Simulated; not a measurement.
Results of a calculation; reference values are marked as such.
All-electron atom: N III in 1s1.75 2s2 2p1 3p0.25 (fractional occupations, a model configuration). Code: a radial shooting solver on a logarithmic mesh with Libxc functionals. Model: Dirac Kohn-Sham, Wu-Cohen GGA, spin-unpolarised, spherical densities, finite nucleus; open shells are shared between the two j in proportion to 2j + 1; Fermi nuclear charge, rms radius 2.5582 fm.

Normalised radial functions P(r) = r R(r) (large component), r in bohr:

```
   r/bohr * 2s1/2, o 2p1/2, + 2p3/2 (the largest magnitude, 0.981, reaches the edge; | marks zero, & curves that meet)
  0.01639                             &   *
  0.02067                             &    *
  0.02628                             &     *
  0.03314                             &      *
  0.04179                             |&      *
  0.05312                             |&       *
    0.067                             |&         *
  0.08517                             | &         *
   0.1074                             |  &        *
   0.1355                             |    &      *
   0.1722                             |      &   *
   0.2172                             |       *&
   0.2761                             |  *        &
   0.3482                          *  |               &
   0.4391                  *          |                  +o
   0.5582           *                 |                      &
   0.7039     *                       |                        &
   0.8948  *                          |                        &
    1.128   *                         |                      &
    1.423        *                    |                  &
    1.809                *            |            &
    2.282                      *      |      &
      2.9                          *  |  &
    3.658                            *|&
    4.613                             &
    5.864                             &
    7.396                             &
    9.402                             &
    11.86                             &
```

2s1/2: eigenvalue -53.044 eV, 1 radial node at r = 0.312 bohr, <r> = 1.13 bohr, 90 % of the charge inside 1.76 bohr. 2p1/2: eigenvalue -41.711 eV, 0 radial nodes, <r> = 1.08 bohr, 90 % of the charge inside 1.77 bohr. 2p3/2: eigenvalue -41.676 eV, 0 radial nodes, <r> = 1.08 bohr, 90 % of the charge inside 1.78 bohr.

Run time: the calculation behind this took 0.04 s on one thread (processor not recorded).
